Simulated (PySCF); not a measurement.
An EPR job on `C#Cc1[c]c(C#C)ccc1` [radical].

Computed with UKS B3LYP, pcH-1 on C H, non-relativistic, mean-field spin-orbit, GIAO (PySCF 2.14.0). Geometry: GFN2-xTB. The command runs a driver script over a list of jobs; the input below is this job's line of settings and its coordinates in Å.

Command:
```bash
OMP_NUM_THREADS=1 python probes_run.py task.json out
```

Input:
```
{"job": {"kind": "epr", "basis": "pcH-1"}, "charge": 0, "multiplicity": 2}
C      3.496335     1.442633     0.498956
C      2.445673     0.889206     0.324251
C      1.214915     0.223346     0.114981
C      0.004522     0.862639     0.181972
C     -1.212560     0.264123    -0.014475
C     -2.435802     0.970148     0.065147
C     -3.481001     1.556654     0.128799
C     -1.208321    -1.111700    -0.305056
C     -0.010070    -1.795662    -0.379929
C      1.195683    -1.152236    -0.176258
H      4.409815     1.934525     0.654569
H     -4.390122     2.076420     0.188004
H     -2.151543    -1.613899    -0.464454
H     -0.015821    -2.853325    -0.603016
H      2.133883    -1.684884    -0.235405
```

Question: What does the run print?

Answer: 
```
UKS, coarse grid
  cycle   1  E = -383.81064416  |g| = 3.48e-01
  cycle   2  E = -383.81535812  |g| = 3.37e-01
  cycle   3  E = -383.86656934  |g| = 1.18e-01
  cycle   4  E = -383.87302633  |g| = 5.37e-02
  cycle   5  E = -383.87440333  |g| = 1.96e-02
  cycle   6  E = -383.87460031  |g| = 4.81e-03
  cycle   7  E = -383.87462074  |g| = 3.26e-03
  cycle   8  E = -383.87463183  |g| = 1.25e-03
  cycle   9  E = -383.87463722  |g| = 6.81e-04
UKS, final grid
  cycle   1  E = -383.87460259  |g| = 6.88e-04
  cycle   2  E = -383.87460294  |g| = 8.71e-04
  cycle   3  E = -383.87460337  |g| = 2.69e-04
  cycle   4  E = -383.87460353  |g| = 3.09e-04
  cycle   5  E = -383.87460374  |g| = 9.82e-05
  cycle   6  E = -383.87460375  |g| = 1.63e-05
E = -383.87460375 Eh   <S^2> = 0.7591 (exact 0.7500)
g shifts (ppm)      1          2          3
  rmc          -168       -168       -168
  gc             21         14         -5
  oz_so        -538        -56        760
  total        -684       -210        587
hyperfine (MHz)  atom isotope    a_iso     a_fc   dipolar eigenvalues
    0   13C      -0.84      -0.84     -3.33      0.26      3.07
    1   13C      33.93      33.93     -2.49     -1.09      3.59
    2   13C       6.42       6.42    -14.63     -2.37     17.00
    3   13C     436.36     436.36    -81.66    -61.97    143.63
    4   13C       6.47       6.47    -14.63     -2.37     17.00
    5   13C      33.93      33.93     -2.49     -1.09      3.58
    6   13C      -0.84      -0.84     -3.33      0.26      3.08
    7   13C      38.54      38.54     -6.38     -1.46      7.84
    8   13C      -4.84      -4.84     -6.32      2.23      4.09
    9   13C      38.48      38.48     -6.38     -1.46      7.84
   10    1H       2.19       2.19     -0.74     -0.43      1.17
   11    1H       2.19       2.19     -0.73     -0.43      1.16
   12    1H      18.15      18.15     -3.07     -2.29      5.37
   13    1H       5.90       5.90     -1.64      0.28      1.36
   14    1H      18.12      18.12     -3.08     -2.29      5.36
```

rmc, gc and oz_so are the mass-correction, gauge-correction and orbital-Zeeman/spin–orbit parts of the g shift along its three principal axes; a_iso is the isotropic hyperfine coupling and a_fc its Fermi-contact part. Atoms in this output count from 0.

Question: How far is ⟨S²⟩ from the pure-spin value?

Answer: S = 0.5 gives S(S+1) = 0.75; the run has 0.7591, 0.0091 more.

Summary of the converged run: ⟨S²⟩ 0.759; g_iso 2.0022.

Isolated species at its GFN2-xTB geometry, gas phase.

Time: 80 s (grids of density and orbitals included); peak memory 1.1 GiB. Hardware: one thread, Arm Neoverse V2 (aarch64), shared host with 192 logical CPUs at a one-minute load of 64.
Labels such as C1 count atoms from 1, the log's own numbers from 0.
